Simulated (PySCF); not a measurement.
Order these species by their calculated properties.

Each SMILES stands for a single optimised conformer of the isolated species, non-relativistic unless stated; the electronic structure was computed with PySCF and density fitting.

Dipoles, sizes and rotational constants follow the conformer. The torsions of the flexible species, by atom-mapped SMILES:
- `[CH2:1]=[CH:2][BH2-:3][NH3+:4]`: C1–C2–B3–N4 -112°
- `[NH2:1][BH:2][NH:3][CH:4]=[O:5]`: N1–B2–N3–C4 0°, B2–N3–C4–O5 0°, H–N1–B2–N3 0°, H–N1–B2–N3 180°
- `[CH3:1][O:2][SiH:3]([OH:4])[OH:5]`: C1–O2–Si3–O4 68°, H–O4–Si3–O2 76°, H–O5–Si3–O2 20°
- `[CH3:1][S:2]/[CH:3]=[CH:4]/[F:5]`: C1–S2–C3–C4 180°
- `[F:1][C@@H:2]1[CH2:3][C@H:4]1[SH:5]`: H–S5–C4–C3 146°
- `[F:1][CH2:2][C@H:3]1[CH2:4][S:5]1`: F1–C2–C3–C4 83°
- `[CH2:1]=[CH:2][S:3][CH2:4][F:5]`: C1–C2–S3–C4 16°, C2–S3–C4–F5 -73°

**Question.** Rank by HOMO energy, highest first (CAM-B3LYP/def2-SVPD at PBE0-D3(BJ)/def2-SVP geometries).
A. `NBNC=O`
B. `C=C[BH2-][NH3+]`
C. `CO[SiH](O)O`
D. `CS/C=C/F`

**Answer.** D (-7.42 eV), B (-8.16 eV), A (-9.25 eV), C (-9.96 eV).

**Question.** Give the two extremes of that set in hartree.

**Answer.** `CO[SiH](O)O`: -0.366 Eh; `CS/C=C/F`: -0.273 Eh.

**Question.** Rank by static isotropic polarisability, lowest first (CAM-B3LYP/def2-SVPD at PBE0-D3(BJ)/def2-SVP geometries).
A. `NBNC=O`
B. `F[C@@H]1C[C@H]1S`
C. `O[SiH](O)OC`
D. `CS/C=C/F`

**Answer.** A (47.0 au), C (49.3 au), B (56.1 au), D (61.0 au).

**Question.** Rank by lowest singlet excitation, highest first (TDDFT CAM-B3LYP/def2-SVPD at PBE0-D3(BJ)/def2-SVP geometries).
A. `C=C[BH2-][NH3+]`
B. `F[C@@H]1C[C@H]1S`
C. `S(/C=C/F)C`
D. `FC[C@H]1CS1`
E. `CO[SiH](O)O`
F. `NBNC=O`

**Answer.** E (7.82 eV), A (6.06 eV), B (5.64 eV), F (5.30 eV), C (5.12 eV), D (4.90 eV).

**Question.** Rank by HOMO–LUMO gap, highest first (CAM-B3LYP/def2-SVPD at PBE0-D3(BJ)/def2-SVP geometries).
A. `F[C@@H]1C[C@H]1S`
B. `O=CNBN`
C. `C=CSCF`
D. `CS/C=C/F`
E. `CO[SiH](O)O`
F. `FC[C@H]1CS1`

**Answer.** E (10.81 eV), B (9.94 eV), A (9.46 eV), F (9.05 eV), C (8.82 eV), D (8.48 eV).

**Question.** Rank by dipole moment, highest first (CAM-B3LYP/def2-SVPD at PBE0-D3(BJ)/def2-SVP geometries).
A. `F[C@@H]1C[C@H]1S`
B. `S(C)/C=C/F`
C. `CO[SiH](O)O`
D. `FCSC=C`

**Answer.** B (1.94 D), C (1.75 D), D (1.47 D), A (0.39 D).

**Question.** Give the two extremes of that set in atomic units.

**Answer.** `F[C@@H]1C[C@H]1S`: 0.15 au; `CS/C=C/F`: 0.76 au.

**Question.** Rank by lowest triplet excitation (Tamm–Dancoff), highest first (TDA CAM-B3LYP/def2-SVPD at PBE0-D3(BJ)/def2-SVP geometries).
A. `NBNC=O`
B. `FC[C@H]1CS1`
C. `C=CSCF`
D. `O[SiH](O)OC`
E. `C=C[BH2-][NH3+]`
F. `CS/C=C/F`
G. `F[C@@H]1C[C@H]1S`

**Answer.** D (7.61 eV), G (5.20 eV), A (4.81 eV), B (4.46 eV), E (4.24 eV), C (3.88 eV), F (3.64 eV).

**Question.** By how much do the two ends of that ranking differ?

**Answer.** By 3.97 eV, between `CO[SiH](O)O` and `CS/C=C/F`.

Cost: 7 timed runs behind this (TDDFT CAM-B3LYP/def2-SVPD; inputs of 10 to 12 atoms) took 23 s to 1.9 min of wall time each (median 32 s), on one thread (processor not recorded).
